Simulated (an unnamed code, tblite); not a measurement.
Forces on GaEt2Me (C₅H₁₃Ga) at its PBE0-D4/def2-SVP geometry. The state is a singlet with charge 0.

The xTB rows come from tblite. Another isomer (singlet) lies 0.20 eV lower at PBE0-D4/def2-TZVP; other spin states weren't run for this one.

GFN1-xTB (tblite), largest force 0.77 eV/Å:

```xyz
19
positions Å, forces eV/Å
C     1.649    0.102    0.805    0.503   -0.073   -0.090
C     1.626    1.023    2.028    0.209    0.421    0.569
C    -1.079    0.838   -1.169   -0.279    0.429   -0.060
C    -0.921    0.325   -2.603   -0.040   -0.057   -0.734
C    -1.096   -1.957    0.823   -0.313   -0.671    0.225
Ga   -0.179   -0.336    0.159   -0.012    0.016    0.019
H     2.214    0.582   -0.013    0.161   -0.001    0.236
H     2.184   -0.832    1.049    0.159    0.212    0.075
H     2.642    1.271    2.382   -0.174   -0.112   -0.154
H     1.123    1.981    1.815    0.081   -0.249   -0.035
H     1.098    0.565    2.881    0.083    0.033   -0.245
H    -0.670    1.859   -1.089   -0.184   -0.012   -0.226
H    -2.151    0.910   -0.915    0.046    0.132   -0.235
H    -1.425    0.977   -3.336    0.073   -0.076    0.233
H     0.137    0.266   -2.908   -0.209    0.025    0.162
H    -1.349   -0.684   -2.730    0.083    0.213    0.119
H    -0.821   -2.813    0.183   -0.139    0.037    0.171
H    -2.192   -1.864    0.791    0.150   -0.181    0.108
H    -0.789   -2.212    1.849   -0.198   -0.085   -0.139
```

GFN2-xTB (tblite), largest force 0.92 eV/Å:

```
C 0.701 0.032 0.054
C 0.175 0.413 0.561
C -0.371 0.525 -0.287
C -0.028 -0.088 -0.713
C -0.358 -0.821 0.225
Ga -0.055 -0.020 0.057
H 0.067 -0.004 0.209
H 0.060 0.191 0.052
H -0.243 -0.125 -0.174
H 0.096 -0.335 -0.064
H 0.103 0.030 -0.343
H -0.117 -0.068 -0.161
H 0.093 0.068 -0.189
H 0.104 -0.125 0.278
H -0.269 0.037 0.232
H 0.112 0.284 0.186
H -0.133 0.107 0.198
H 0.201 -0.097 0.062
H -0.139 -0.007 -0.186
```

PBE-D4/def2-TZVP (unnamed code), largest force 0.30 eV/Å:

```
C 0.264 -0.098 -0.115
C -0.032 0.148 0.193
C -0.155 0.252 0.056
C 0.038 -0.102 -0.221
C -0.120 -0.197 0.082
Ga -0.010 0.005 0.012
H -0.022 -0.016 0.029
H -0.023 0.034 -0.009
H -0.024 -0.014 -0.019
H 0.012 -0.035 0.003
H 0.013 0.013 -0.033
H -0.012 -0.039 -0.003
H 0.043 -0.006 -0.007
H 0.011 -0.012 0.027
H -0.033 0.000 0.016
H 0.016 0.032 0.012
H -0.011 0.026 0.027
H 0.055 -0.004 -0.001
H -0.011 0.011 -0.049
```

Wall times with 19 atoms in the input: PBE-D4/def2-TZVP single point in the unnamed code, 4.5 s on 4 threads, on Arm Neoverse V2. The hosts were shared with other jobs. The unnamed code was a development build.
